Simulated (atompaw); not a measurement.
# PBEsol PAW (atompaw) dataset for Nb (Z = 41), scalar-relativistic all-electron reference.

Input for atompaw 4.2.0.5:

```
Nb 41
GGA-PBESOL scalarrelativistic loggrid 1500 logderivrange -2 5 176
5 5 4 0 0 0
5 0 1
5 1 0
4 2 4
0 0 0
c
c
c
c
v
c
c
c
v
c
v
2
3.00 2.35 2.00 1.55
y
0.15
n
y
1.9
n
y
0.2
n
custom rrkj gramschmidtortho sinc
3 0 ultrasoft
3.00
3.00
3.00
3.00
3.00
3.00
PWSCFOUT
UPFDX 0.0125d0 UPFXMIN -7.d0 UPFZMESH 41.d0
END
```

Command:

```bash
atompaw < Nb.input > Nb.log
```

Output (summary file):

```
Completed calculations for Nb (AE)

 Exchange-correlation type: GGA, Perdew-Burke-Ernzerhof modified (PBEsol)

 Radial integration grid is logarithmic
 r0 =   2.0915511E-04 h =   8.5753594E-03   n =      1500 rmax =   8.0000000E+01

 Scalar relativistic calculation

 AEatom converged in  33 iterations
   nz     =  41.00
   delta  =       5.019947520125E-15

 All Electron Orbital energies:
  n  l      occupancy      energy
  1  0      2.0000000E+00 -1.3815177E+03
  2  0      2.0000000E+00 -1.9325143E+02
  3  0      2.0000000E+00 -3.2223361E+01
  4  0      2.0000000E+00 -4.2887419E+00
  5  0      1.0000000E+00 -2.9499349E-01
  2  1      6.0000000E+00 -1.7259327E+02
  3  1      6.0000000E+00 -2.5472151E+01
  4  1      6.0000000E+00 -2.5351411E+00
  5  1      0.0000000E+00 -7.9766889E-02
  3  2      1.0000000E+01 -1.4427185E+01
  4  2      4.0000000E+00 -2.2459977E-01

 Total energy
   Total                    :    -7634.99471153696504

 ---
 Completed calculations for Nb (SC)

 Exchange-correlation type: GGA, Perdew-Burke-Ernzerhof modified (PBEsol)

 Radial integration grid is logarithmic
 r0 =   2.0915511E-04 h =   8.5753594E-03   n =      1500 rmax =   8.0000000E+01

 Scalar relativistic calculation

 SCatom converged in   4 iterations
   nz     =  41.00
   delta  =       3.841548536620E-17

 Valence Electron Orbital energies:
  n  l      occupancy      energy
   5  0      1.0000000E+00 -2.9499349E-01
   5  1      0.0000000E+00 -7.9766889E-02
   4  2      4.0000000E+00 -2.2459977E-01

 Total energy
   Total                    :    -7634.99471153939794
   Valence                  :     -238.25346862073266

 PAW parameters:
       lmax =            2
         rc =    3.0227674302038152
        irc =         1118
   rc_shape =    2.3571843190286335
    rc_vloc =    2.0027481090812933
    rc_core =    1.5617474960010551
   Vloc: Non norm-conserving form with l= 3;e=   0.0000E+00
   Projector type: RRKJ pseudization + Gram-Schmidt ortho.
   Sinc^2 compensation charge shape zeroed at   2.3572E+00

 Number of basis functions     6
 No.   n  nodes  l      Energy         Cp coeff         Occ
  1    5    4    0   -0.2949935E+00  0.1000000E+01  0.1000000E+01
  2  999    5    0    0.1500000E+00  0.2785581E-02  0.0000000E+00
  3    5    3    1   -0.7976689E-01  0.1000000E+01  0.0000000E+00
  4  999    4    1    0.1900000E+01  0.1076128E+00  0.0000000E+00
  5    4    1    2   -0.2245998E+00  0.1000000E+01  0.4000000E+01
  6  999    2    2    0.2000000E+00  0.8647569E+00  0.0000000E+00

 Eigenvalues of overlap operator (in the basis of projectors):
    1        1.27192043E-01
    2        1.29069989E-01
    3        2.22311121E-01
    4        2.29731566E+00
    5        2.00881919E+01
    6        2.49198545E+02

 Orbital leakage outside PAW augmentation regions
   orb  is_core?  %out_of_sphere
   1 0    T           0.00
   2 0    T          -0.00
   3 0    T           0.00
   4 0    T           0.08
   5 0    F          65.94
   2 1    T           0.00
   3 1    T           0.00
   4 1    T           0.47
   5 1    F          89.10
   3 2    T           0.00
   4 2    F          19.45

 Summary of PAW energies
   Total valence energy     :   -238.25347498463572
   Smooth energy            :     -4.76017106310177
   One center               :   -233.49330392153394
   Smooth kinetic           :      4.62045533512877
   Vloc energy              :     -0.82193148790463
   Smooth exch-corr         :    -12.47941817608262
   One-center xc            :   -220.56712508489619
```

Note: ghost states, extra bound levels that the all-electron valence spectrum of the same l lacks: s at -63.2 eV, d at -2.40 eV, p at -1.83 eV. A true bound ghost makes a file unfit for plane-wave use.

The run took about 11 s on one core of a shared server CPU.
